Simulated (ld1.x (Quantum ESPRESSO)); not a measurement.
# BLYP TM dataset for niobium (Nb), fully relativistic all-electron reference.

ld1.x (Quantum ESPRESSO) 7.5 was run on this input:

```
&input
   title='Nb', zed=41., rel=2, dft='BLYP', iswitch=3,
   config='[Kr] 4d4 5s1 5p0', rel_dist='average',
   nld=5, rlderiv=2.60, eminld=-6.0, emaxld=5.0, deld=0.02
 /
 &inputp
   pseudotype=2, tm=.true., lloc=0,
   nlcc=.true., rcore=1.75,
   file_pseudopw='Nb.UPF', file_wfcaegen='ae.wfc', file_wfcncgen='nc.wfc', file_beta='beta', file_chi='chi'
 /
3
4P  2  1   6.00   0.00  2.20  2.20  0.0
4D  3  2   4.00   0.00  2.40  2.40  0.0
4S  1  0   2.00   0.00  1.95  1.95  0.0
 &test
   configts(1)='4s2 4p6 4d4 5s1 5p0'
 /
```

Command:

```bash
ld1.x < Nb.in > Nb.out
```

The program printed (shortened: banner, matrices, multipoles, cross overlaps and the repeated all-electron block are left out):

```
Program LD1 v.7.5
     --------------------------- All-electron run ----------------------------

     Nb
     dirac relativistic calculation

     atomic number is 41.00
     dft =BLYP   lsd =0 sic =0 latt =0  beta=0.20 tr2=1.0E-14
     Exchange-correlation= BLYP
                           (   1   3   1   3   0   0   0)
     mesh =1227 r(mesh) = 100.62774 a.u. xmin = -7.00 dx = 0.01250
     1 Ry =  13.60569312 eV, c = 137.03599908

     n l j   nl                  e(Ry)          e(Ha)          e(eV)
     Spin orbit split results
     1 0 0.5 1S 1( 2.00)     -1382.0345      -691.0173    -18803.5375
     2 0 0.5 2S 1( 2.00)      -193.2688       -96.6344     -2629.5562
     2 1 0.5 2P 1( 2.00)      -177.3868       -88.6934     -2413.4705
     2 1 1.5 2P 1( 4.00)      -170.3427       -85.1713     -2317.6299
     3 0 0.5 3S 1( 2.00)       -32.2200       -16.1100      -438.3748
     3 1 0.5 3P 1( 2.00)       -26.2419       -13.1210      -357.0397
     3 1 1.5 3P 1( 4.00)       -25.1010       -12.5505      -341.5168
     4 0 0.5 4S 1( 2.00)        -4.2813        -2.1406       -58.2494
     4 1 0.5 4P 1( 2.00)        -2.6313        -1.3157       -35.8010
     4 1 1.5 4P 1( 4.00)        -2.4758        -1.2379       -33.6855
     3 2 1.5 3D 1( 4.00)       -14.5387        -7.2693      -197.8086
     3 2 2.5 3D 1( 6.00)       -14.3263        -7.1631      -194.9188
     4 2 1.5 4D 1( 1.60)        -0.2214        -0.1107        -3.0126
     4 2 2.5 4D 1( 2.40)        -0.2101        -0.1050        -2.8583
     5 0 0.5 5S 1( 1.00)        -0.2887        -0.1444        -3.9281
     5 1 0.5 5P 1( 0.00)        -0.0823        -0.0412        -1.1202
     5 1 1.5 5P 1( 0.00)        -0.0761        -0.0380        -1.0350
     Averaged results
     1 0     1S 1( 2.00)     -1382.0345      -691.0173    -18803.5375
     2 0     2S 1( 2.00)      -193.2688       -96.6344     -2629.5562
     2 1     2P 1( 6.00)      -172.6907       -86.3454     -2349.5768
     3 0     3S 1( 2.00)       -32.2200       -16.1100      -438.3748
     3 1     3P 1( 6.00)       -25.4813       -12.7407      -346.6911
     4 0     4S 1( 2.00)        -4.2813        -2.1406       -58.2494
     4 1     4P 1( 6.00)        -2.5277        -1.2638       -34.3907
     3 2     3D 1(10.00)       -14.4112        -7.2056      -196.0747
     4 2     4D 1( 4.00)        -0.2146        -0.1073        -2.9200
     5 0     5S 1( 1.00)        -0.2887        -0.1444        -3.9281
     5 1     5P 1( 0.00)        -0.0782        -0.0391        -1.0634

     final scf error:  6.3E-15 reached in  35 iterations

     Etot =   -7641.272313 Ry,   -3820.636157 Ha, -103964.806165 eV

     Ekin =    7910.299599 Ry,    3955.149799 Ha,  107625.108850 eV
     Encl =  -18452.422045 Ry,   -9226.211023 Ha, -251057.991723 eV
     Eh   =    3139.647634 Ry,    1569.823817 Ha,   42717.082217 eV
     Exc  =    -238.797500 Ry,    -119.398750 Ha,   -3249.005509 eV

     normalization and overlap integrals

     s(1S/1S) =  1.000000  <r> =   0.0361  <r2> =    0.0018  r(max) =   0.0235
     s(2S/2S) =  1.000000  <r> =   0.1577  <r2> =    0.0294  r(max) =   0.1335
     s(2P/2P) =  1.000000  <r> =   0.1346  <r2> =    0.0222  r(max) =   0.1040
     s(2P/2P) =  1.000000  <r> =   0.1391  <r2> =    0.0236  r(max) =   0.1080
     s(3S/3S) =  1.000000  <r> =   0.4432  <r2> =    0.2253  r(max) =   0.3961
     s(3P/3P) =  1.000000  <r> =   0.4387  <r2> =    0.2244  r(max) =   0.3815
     s(3P/3P) =  1.000000  <r> =   0.4493  <r2> =    0.2351  r(max) =   0.3912
     s(4S/4S) =  1.000000  <r> =   1.1579  <r2> =    1.5222  r(max) =   1.0371
     s(4P/4P) =  1.000000  <r> =   1.2811  <r2> =    1.8872  r(max) =   1.1040
     s(4P/4P) =  1.000000  <r> =   1.3132  <r2> =    1.9836  r(max) =   1.1319
     s(3D/3D) =  1.000000  <r> =   0.4311  <r2> =    0.2243  r(max) =   0.3325
     s(3D/3D) =  1.000000  <r> =   0.4346  <r2> =    0.2278  r(max) =   0.3367
     s(4D/4D) =  1.000000  <r> =   2.2067  <r2> =    6.2303  r(max) =   1.4902
     s(4D/4D) =  1.000000  <r> =   2.2431  <r2> =    6.4541  r(max) =   1.5090
     s(5S/5S) =  1.000000  <r> =   3.7281  <r2> =   16.0185  r(max) =   3.0769
     s(5P/5P) =  1.000000  <r> =   5.4431  <r2> =   35.1686  r(max) =   4.2056
     s(5P/5P) =  1.000000  <r> =   5.6216  <r2> =   37.5267  r(max) =   4.3121

     ------------------------ End of All-electron run ------------------------

     --------------------- Generating NC pseudopotential ---------------------

      Generating local pot.: lloc=0, matching radius rcloc =   1.9500

      Computing core charge for nlcc:
     Message from routine set_rho_core:
     d rho/ d r > 0

     Fully relativistic calculation: |psi|^2

     Wfc 4P LC norm =  0.99978367 SC norm =  0.00021625 missing  0.00000007

     Wfc 4P LC norm =  0.99979265 SC norm =  0.00020708 missing  0.00000027

     Wfc 4D LC norm =  0.99991310 SC norm =  0.00008686 missing  0.00000004

     Wfc 4D LC norm =  0.99991535 SC norm =  0.00008068 missing  0.00000397

      Wfc   4P  rcut= 2.196  Using Troullier-Martins method

      Wfc   4P  rcut= 2.196  Using Troullier-Martins method

      Wfc   4D  rcut= 2.426  Using Troullier-Martins method

      Wfc   4D  rcut= 2.426  Using Troullier-Martins method

     ------------------- End of pseudopotential generation -------------------

     Computing logarithmic derivative in   2.59918

       Warning: n=2, l=1 expected 0 nodes, found 1
       Setting wfc to zero for this iteration
       (This warning will only be printed once per wavefunction)

     Computing logarithmic derivative in   2.59918
     Computing the partial wave expansion
       no projector for channel:   0
     R is outside the sphere for l=    1 j= 0.50
     R is outside the sphere for l=    1 j= 1.50
     R is outside the sphere for l=    2 j= 1.50
     R is outside the sphere for l=    2 j= 2.50

     ---------------------- Testing the pseudopotential ----------------------

     Nb
     dirac relativistic calculation

     atomic number is 41.00   valence charge is 13.00
     dft =BLYP   lsd =0 sic =0 latt =0  beta=0.20 tr2=1.0E-14
     mesh =1227 r(mesh) = 100.62774 xmin = -7.00 dx = 0.01250

     n l  j  nl             e AE (Ry)       e PS (Ry)    De AE-PS (Ry)
     1 0 0.5 4S   1( 2.00)       -4.28125       -4.28035       -0.00091
     2 1 0.5 4P   1( 2.00)       -2.63132       -2.63048       -0.00084
     2 1 1.5 4P   1( 4.00)       -2.47584       -2.47501       -0.00083
     3 2 1.5 4D   1( 1.60)       -0.22142       -0.22079       -0.00063
     3 2 2.5 4D   1( 2.40)       -0.21008       -0.20946       -0.00062
     2 0 0.5 5S   1( 1.00)       -0.28871       -0.37748        0.08877  !
     3 1 0.5 5P   1( 0.00)       -0.08233       -0.09591        0.01358  !
     3 1 1.5 5P   1( 0.00)       -0.07607       -0.09050        0.01443  !

     eps = 7.2E-15  iter = 30

     Etot =   -7641.272313 Ry,   -3820.636157 Ha, -103964.806165 eV
     Etotps =  -337.013296 Ry,    -168.506648 Ha,   -4585.299490 eV

     Ekin =      35.878876 Ry,      17.939438 Ha,     488.156972 eV
     Encl =    -226.079164 Ry,    -113.039582 Ha,   -3075.963731 eV
     Ehrt =      94.148212 Ry,      47.074106 Ha,    1280.951684 eV
     Ecxc =    -237.803397 Ry,    -118.901698 Ha,   -3235.480037 eV
     (Ecc =    -220.944797 Ry,    -110.472398 Ha,   -3006.107101 eV)
     Epseu=      -3.157824 Ry,      -1.578912 Ha,     -42.964378 eV

     ---------------------- End of pseudopotential test ----------------------
```

The potential misses its own reference levels by up to 1.2 eV, so it is not fit for use. ld1.x takes every shell without a wave as core, so the model core holds the 5s electrons as well and exchange and correlation see them twice. This cancels in the reference configuration, but the file is broken for other ones, and its errors say nothing about a proper core correction.

Generation and configuration tests took about 2.6 s on one core of a shared server CPU.

Transferability test of the new file with ld1.x, input:

```
&input
   title='Nb', zed=41., rel=2, dft='BLYP', iswitch=2,
   config='[Kr] 4d4 5s1 5p0', rel_dist='average'
 /
 &test
   file_pseudo='Nb.UPF', nconf=8,
   configts(1)='4s2 4p6 4d4 5s1 5p0',
   configts(2)='4s2 4p6 4d4 5s0 5p0',
   configts(3)='4s2 4p6 4d3 5s0 5p0',
   configts(4)='4s2 4p6 4d2 5s0 5p0',
   configts(5)='4s2 4p6 4d4 5s0 5p1',
   configts(6)='4s2 4p6 4d5 5s0 5p0',
   configts(7)='4s2 4p5 4d4 5s1 5p0',
   configts(8)='4s2 4p6 4d3 5s1 5p1'
 /
```

```bash
ld1.x < Nb.test.in > Nb.test.out
```

Pseudopotential blocks of its output, shortened (energy terms left out; the distinct warnings before each block abridged to one line each):

```
     Warning: n=2, l=1 expected 0 nodes, found 1
     ---------------------- Testing the pseudopotential ----------------------

     n l  j  nl             e AE (Ry)       e PS (Ry)    De AE-PS (Ry)
     1 0 0.5 4S   1( 2.00)       -4.28125       -4.28035       -0.00091
     2 1 0.5 4P   1( 2.00)       -2.63132       -2.63048       -0.00084
     2 1 1.5 4P   1( 4.00)       -2.47584       -2.47501       -0.00083
     3 2 1.5 4D   1( 1.60)       -0.22142       -0.22079       -0.00063
     3 2 2.5 4D   1( 2.40)       -0.21008       -0.20946       -0.00062
     2 0 0.5 5S   1( 1.00)       -0.28871       -0.37748        0.08877  !
     3 1 0.5 5P   1( 0.00)       -0.08233       -0.09591        0.01358  !
     3 1 1.5 5P   1( 0.00)       -0.07607       -0.09050        0.01443  !

     eps = 7.5E-15  iter = 29

     Etot =   -7641.272314 Ry,   -3820.636157 Ha, -103964.806178 eV
     Etotps =  -337.013297 Ry,    -168.506648 Ha,   -4585.299496 eV

     ---------------------- End of pseudopotential test ----------------------

          ---------------------- Testing the pseudopotential ----------------------

     n l  j  nl             e AE (Ry)       e PS (Ry)    De AE-PS (Ry)
     1 0 0.5 4S   1( 2.00)       -4.75886       -4.83262        0.07376  !
     2 1 0.5 4P   1( 2.00)       -3.11060       -3.17723        0.06663  !
     2 1 1.5 4P   1( 4.00)       -2.95551       -3.02119        0.06569  !
     3 2 1.5 4D   1( 1.60)       -0.68870       -0.74042        0.05172  !
     3 2 2.5 4D   1( 2.40)       -0.67651       -0.72794        0.05143  !
     2 0 0.5 5S   1( 0.00)       -0.70150       -0.85596        0.15446  !
     3 1 0.5 5P   1( 0.00)       -0.43825       -0.49987        0.06162  !
     3 1 1.5 5P   1( 0.00)       -0.42650       -0.49090        0.06440  !

     eps = 7.2E-15  iter = 17

     Etot =   -7640.782107 Ry,   -3820.391053 Ha, -103958.136562 eV
     Etotps =  -336.403193 Ry,    -168.201597 Ha,   -4576.998611 eV
     dEtot_ae =       0.490208 Ry
     dEtot_ps =       0.610104 Ry,   Delta E=      -0.119896 Ry

     ---------------------- End of pseudopotential test ----------------------

          ---------------------- Testing the pseudopotential ----------------------

     n l  j  nl             e AE (Ry)       e PS (Ry)    De AE-PS (Ry)
     1 0 0.5 4S   1( 2.00)       -5.56920       -5.64263        0.07343  !
     2 1 0.5 4P   1( 2.00)       -3.90986       -3.97925        0.06939  !
     2 1 1.5 4P   1( 4.00)       -3.75188       -3.82087        0.06898  !
     3 2 1.5 4D   1( 1.20)       -1.40773       -1.47005        0.06232  !
     3 2 2.5 4D   1( 1.80)       -1.39315       -1.45577        0.06262  !
     2 0 0.5 5S   1( 0.00)       -1.25780       -1.47503        0.21723  !
     3 1 0.5 5P   1( 0.00)       -0.92439       -1.02804        0.10365  !
     3 1 1.5 5P   1( 0.00)       -0.90546       -1.01698        0.11152  !

     eps = 3.1E-15  iter = 20

     Etot =   -7639.753891 Ry,   -3819.876946 Ha, -103944.146981 eV
     Etotps =  -335.317048 Ry,    -167.658524 Ha,   -4562.220859 eV
     dEtot_ae =       1.518423 Ry
     dEtot_ps =       1.696249 Ry,   Delta E=      -0.177826 Ry

     ---------------------- End of pseudopotential test ----------------------

          Warning: n=2, l=0 expected 1 nodes, found 2
     ---------------------- Testing the pseudopotential ----------------------

     n l  j  nl             e AE (Ry)       e PS (Ry)    De AE-PS (Ry)
     1 0 0.5 4S   1( 2.00)       -6.52372       -6.58655        0.06283  !
     2 1 0.5 4P   1( 2.00)       -4.84682       -4.90955        0.06273  !
     2 1 1.5 4P   1( 4.00)       -4.68427       -4.74744        0.06318  !
     3 2 1.5 4D   1( 0.80)       -2.25205       -2.31788        0.06583  !
     3 2 2.5 4D   1( 1.20)       -2.23498       -2.30283        0.06785  !
     2 0 0.5 5S   1( 0.00)       -1.89733       -2.18602        0.28870  !
     3 1 0.5 5P   1( 0.00)       -1.49848       -1.64898        0.15050  !
     3 1 1.5 5P   1( 0.00)       -1.47204       -1.63907        0.16703  !

     eps = 2.9E-16  iter = 15

     Etot =   -7637.942597 Ry,   -3818.971299 Ha, -103919.503067 eV
     Etotps =  -333.440811 Ry,    -166.720406 Ha,   -4536.693353 eV
     dEtot_ae =       3.329717 Ry
     dEtot_ps =       3.572486 Ry,   Delta E=      -0.242768 Ry

     ---------------------- End of pseudopotential test ----------------------

          ---------------------- Testing the pseudopotential ----------------------

     n l  j  nl             e AE (Ry)       e PS (Ry)    De AE-PS (Ry)
     1 0 0.5 4S   1( 2.00)       -4.37187       -4.39992        0.02805  !
     2 1 0.5 4P   1( 2.00)       -2.72251       -2.74530        0.02279  !
     2 1 1.5 4P   1( 4.00)       -2.56715       -2.58929        0.02214  !
     3 2 1.5 4D   1( 1.60)       -0.30519       -0.31784        0.01265  !
     3 2 2.5 4D   1( 2.40)       -0.29343       -0.30587        0.01244  !
     2 0 0.5 5S   1( 0.00)       -0.34981       -0.45476        0.10494  !
     3 1 0.5 5P   1( 0.33)       -0.12797       -0.14586        0.01789  !
     3 1 1.5 5P   1( 0.67)       -0.12047       -0.13941        0.01894  !

     eps = 5.7E-16  iter = 22

     Etot =   -7641.053676 Ry,   -3820.526838 Ha, -103961.831452 eV
     Etotps =  -336.713924 Ry,    -168.356962 Ha,   -4581.226320 eV
     dEtot_ae =       0.218638 Ry
     dEtot_ps =       0.299373 Ry,   Delta E=      -0.080735 Ry

     ---------------------- End of pseudopotential test ----------------------

          ---------------------- Testing the pseudopotential ----------------------

     n l  j  nl             e AE (Ry)       e PS (Ry)    De AE-PS (Ry)
     1 0 0.5 4S   1( 2.00)       -4.15612       -4.20728        0.05117  !
     2 1 0.5 4P   1( 2.00)       -2.51181       -2.55459        0.04278  !
     2 1 1.5 4P   1( 4.00)       -2.35778       -2.39947        0.04169  !
     3 2 1.5 4D   1( 2.00)       -0.14310       -0.16889        0.02579  !
     3 2 2.5 4D   1( 3.00)       -0.13311       -0.15850        0.02539  !
     2 0 0.5 5S   1( 0.00)       -0.25649       -0.33344        0.07695  !
     3 1 0.5 5P   1( 0.00)       -0.06842       -0.08842        0.02000  !
     3 1 1.5 5P   1( 0.00)       -0.06338       -0.08240        0.01901  !

     eps = 5.5E-15  iter = 24

     Etot =   -7641.173869 Ry,   -3820.586934 Ha, -103963.466758 eV
     Etotps =  -336.835094 Ry,    -168.417547 Ha,   -4582.874916 eV
     dEtot_ae =       0.098446 Ry
     dEtot_ps =       0.178203 Ry,   Delta E=      -0.079758 Ry

     ---------------------- End of pseudopotential test ----------------------

          ---------------------- Testing the pseudopotential ----------------------

     n l  j  nl             e AE (Ry)       e PS (Ry)    De AE-PS (Ry)
     1 0 0.5 4S   1( 2.00)       -5.11443       -5.09592       -0.01851  !
     2 1 0.5 4P   1( 1.67)       -3.44223       -3.42405       -0.01818  !
     2 1 1.5 4P   1( 3.33)       -3.28089       -3.26372       -0.01717  !
     3 2 1.5 4D   1( 1.60)       -0.91180       -0.90354       -0.00826  !
     3 2 2.5 4D   1( 2.40)       -0.89692       -0.88965       -0.00727  !
     2 0 0.5 5S   1( 1.00)       -0.79172       -0.94336        0.15164  !
     3 1 0.5 5P   1( 0.00)       -0.49873       -0.54723        0.04849  !
     3 1 1.5 5P   1( 0.00)       -0.48459       -0.53854        0.05396  !

     eps = 4.7E-15  iter = 15

     Etot =   -7638.359292 Ry,   -3819.179646 Ha, -103925.172494 eV
     Etotps =  -334.107291 Ry,    -167.053645 Ha,   -4545.761266 eV
     dEtot_ae =       2.913022 Ry
     dEtot_ps =       2.906006 Ry,   Delta E=       0.007016 Ry

     ---------------------- End of pseudopotential test ----------------------

          ---------------------- Testing the pseudopotential ----------------------

     n l  j  nl             e AE (Ry)       e PS (Ry)    De AE-PS (Ry)
     1 0 0.5 4S   1( 2.00)       -4.55062       -4.50392       -0.04670  !
     2 1 0.5 4P   1( 2.00)       -2.89240       -2.85158       -0.04082  !
     2 1 1.5 4P   1( 4.00)       -2.73477       -2.69488       -0.03989  !
     3 2 1.5 4D   1( 1.20)       -0.42223       -0.39473       -0.02750  !
     3 2 2.5 4D   1( 1.80)       -0.40896       -0.38185       -0.02711  !
     2 0 0.5 5S   1( 1.00)       -0.39486       -0.49000        0.09514  !
     3 1 0.5 5P   1( 0.33)       -0.14963       -0.16012        0.01049  !
     3 1 1.5 5P   1( 0.67)       -0.14037       -0.15311        0.01274  !

     eps = 1.2E-15  iter = 16

     Etot =   -7641.071463 Ry,   -3820.535731 Ha, -103962.073454 eV
     Etotps =  -336.838236 Ry,    -168.419118 Ha,   -4582.917668 eV
     dEtot_ae =       0.200851 Ry
     dEtot_ps =       0.175061 Ry,   Delta E=       0.025790 Ry

     ---------------------- End of pseudopotential test ----------------------
```
